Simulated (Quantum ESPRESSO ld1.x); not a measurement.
Species: the protactinium ion Pa29+. Configuration: [Kr] 4d10 4f14 5s2. Calculated with ld1.x of Quantum ESPRESSO 7.5: scalar-relativistic Kohn-Sham, LDA (Slater exchange, VWN5 correlation), spin-polarised, spherical densities, point nucleus.

X-ray form factor f0, the Fourier transform of the density (f0(0) = 62):

sin(theta)/lambda (1/angstrom),f0 (electrons)
0.05,61.893
0.1,61.573
0.15,61.046
0.2,60.320
0.25,59.409
0.3,58.326
0.4,55.716
0.5,52.644
0.6,49.271
0.8,42.228
1,35.572
1.25,28.607
1.5,23.390
2,17.195

The calculation behind this took 0.84 s of wall time on one thread (processor not recorded).
